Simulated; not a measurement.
The numbers below are computed, except where a source is named.
Cn, 112 electrons, occupied as [Rn] 5f14 6d10 7s2 (a chosen configuration; the ground configuration is not known). Code: a radial shooting solver on a logarithmic mesh with Libxc functionals. Model: Dirac Kohn-Sham, PBE, spin-unpolarised, spherical densities, finite nucleus; Fermi nuclear charge, rms radius 6.07 fm (estimated from 0.836 A^(1/3) + 0.57 fm).

X-ray form factor f0, the Fourier transform of the density (f0(0) = 112):

sin(theta)/lambda (1/angstrom)  f0 (electrons)
0.05                                   110.595
0.1                                    106.836
0.15                                   101.722
0.2                                     96.169
0.25                                    90.728
0.3                                     85.632
0.4                                     76.632
0.5                                     69.031
0.6                                     62.556
0.8                                     52.267
1                                       44.703
1.25                                    37.879
1.5                                     32.805
2                                       25.021

The calculation behind this took 0.28 s on one thread (processor not recorded).
